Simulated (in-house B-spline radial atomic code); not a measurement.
# No III (No2+): [Ar] 3d10 4s2 (4p1/2)2 (4p3/2)3 4d10 4f14 5s2 5p6 5d10 5f14 6s2 6p6 7s1 (with a hole in an inner shell)

Method: Dirac-Kohn-Sham PBE0, spherical fractional occupations, Fermi nucleus of rms radius 5.89892 fm. Calculated with a B-spline radial code for spherical atoms.

Z_r = [3n² - l(l+1)]/(2<r>); Z_e = n√(-2ε); the last column is Slater's effective charge. Values are occupation-weighted means over j. An effective charge above Z reflects the relativistic contraction of the inner shells.

```json
{"shell": "1s", "electrons": "2", "ε (eV)": "-149770", "<r> (bohr)": "0.01162", "Z_r": "129.07", "Z_e": "104.92", "Slater": "101.70"}
{"shell": "2s", "electrons": "2", "ε (eV)": "-29233", "<r> (bohr)": "0.04783", "Z_r": "125.43", "Z_e": "92.71", "Slater": "97.85"}
{"shell": "2p", "electrons": "6", "ε (eV)": "-24003", "<r> (bohr)": "0.04584", "Z_r": "109.07", "Z_e": "84.00", "Slater": "97.85"}
{"shell": "3s", "electrons": "2", "ε (eV)": "-7671.3", "<r> (bohr)": "0.1253", "Z_r": "107.75", "Z_e": "71.24", "Slater": "90.75"}
{"shell": "3p", "electrons": "6", "ε (eV)": "-6221.8", "<r> (bohr)": "0.1307", "Z_r": "95.61", "Z_e": "64.15", "Slater": "90.75"}
{"shell": "3d", "electrons": "10", "ε (eV)": "-4873", "<r> (bohr)": "0.1216", "Z_r": "86.37", "Z_e": "56.78", "Slater": "80.85"}
{"shell": "4s", "electrons": "2", "ε (eV)": "-2106.4", "<r> (bohr)": "0.2695", "Z_r": "89.06", "Z_e": "49.77", "Slater": "74.60"}
{"shell": "4p", "electrons": "5", "ε (eV)": "-1650.7", "<r> (bohr)": "0.2893", "Z_r": "79.49", "Z_e": "44.06", "Slater": "74.60"}
{"shell": "4d", "electrons": "10", "ε (eV)": "-1125", "<r> (bohr)": "0.3043", "Z_r": "69.01", "Z_e": "36.37", "Slater": "63.85"}
{"shell": "4f", "electrons": "14", "ε (eV)": "-671.39", "<r> (bohr)": "0.2929", "Z_r": "61.45", "Z_e": "28.10", "Slater": "52.45"}
{"shell": "5s", "electrons": "2", "ε (eV)": "-510.97", "<r> (bohr)": "0.5437", "Z_r": "68.97", "Z_e": "30.64", "Slater": "45.20"}
{"shell": "5p", "electrons": "6", "ε (eV)": "-350.91", "<r> (bohr)": "0.6118", "Z_r": "59.66", "Z_e": "25.39", "Slater": "45.20"}
{"shell": "5d", "electrons": "10", "ε (eV)": "-178.73", "<r> (bohr)": "0.7094", "Z_r": "48.63", "Z_e": "18.12", "Slater": "31.85"}
{"shell": "6s", "electrons": "2", "ε (eV)": "-88.418", "<r> (bohr)": "1.194", "Z_r": "45.23", "Z_e": "15.30", "Slater": "13.35"}
{"shell": "6p", "electrons": "6", "ε (eV)": "-49.801", "<r> (bohr)": "1.494", "Z_r": "35.49", "Z_e": "11.48", "Slater": "13.35"}
{"shell": "5f", "electrons": "14", "ε (eV)": "-31.304", "<r> (bohr)": "0.984", "Z_r": "32.01", "Z_e": "7.58", "Slater": "20.45"}
{"shell": "7s", "electrons": "1", "ε (eV)": "-17.8", "<r> (bohr)": "3.071", "Z_r": "23.93", "Z_e": "8.01", "Slater": "4.20"}
```

The least bound orbital is 7s1/2 at -17.8 eV, and it is also the most diffuse (<r> = 3.071 bohr). The part-filled 4p shell lies below the filled 5f shell in orbital energy.

For the 1s electron the small component carries 16.3 % of the norm, the zero-frequency Breit interaction raises the level by 738.8 eV, self-energy by 541.7 eV, and vacuum polarisation lowers it by 159.4 eV.

Caution: exact exchange at fractional occupations of open shells leaves self-interaction of up to several eV.

The calculation behind this took 1.6 s (wall time) on one thread (processor not recorded).
